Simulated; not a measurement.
Results of a calculation; reference values are marked as such.
Species: No XCII. Configuration: [Ne] 3s1 (the NIST ground configuration). Code: a radial shooting solver on a logarithmic mesh with Libxc functionals. Model: scalar-relativistic Kohn-Sham, LDA (Slater exchange, VWN5 correlation), spin-polarised, spherical densities, finite nucleus; open shells are filled with parallel spins first (spin-orbit coupling, left out, can overturn this in heavy ions); Fermi nuclear charge, rms radius 5.9 fm (estimated from 0.836 A^(1/3) + 0.57 fm).

Unscreened Slater integrals over Kohn-Sham orbitals (cm^-1). They are taken over the spin-up orbitals. Empty in this configuration: 3p.

integral,value
"F0(3s,3s)",1675400
"F0(3s,2p)",2176900
"G1(3s,2p)",240530
"F0(3s,2s)",2164700
"G0(3s,2s)",196770
"F0(3s,1s)",2594200
"G0(3s,1s)",156750
"F0(3s,3p)",1651100
"G1(3s,3p)",1069700
"F0(2p,2p)",4335300
"F2(2p,2p)",2028500
"F0(2p,2s)",4199200
"G1(2p,2s)",2470200
"F0(2p,1s)",5969200
"G1(2p,1s)",1097700
"F0(2p,3p)",2162100
"F2(2p,3p)",569330
"G0(2p,3p)",233640
"G2(2p,3p)",259100
"F0(2s,2s)",4137200
"F0(2s,1s)",5975400
"G0(2s,1s)",675790
"F0(2s,3p)",2133100
"G1(2s,3p)",190360
"F0(1s,1s)",1.8327e+07
"F0(1s,3p)",2553300
"G1(1s,3p)",293000
"F0(3p,3p)",1632000
"F2(3p,3p)",806470

Run time: the calculation behind this took 0.09 s of wall time on one thread (processor not recorded).
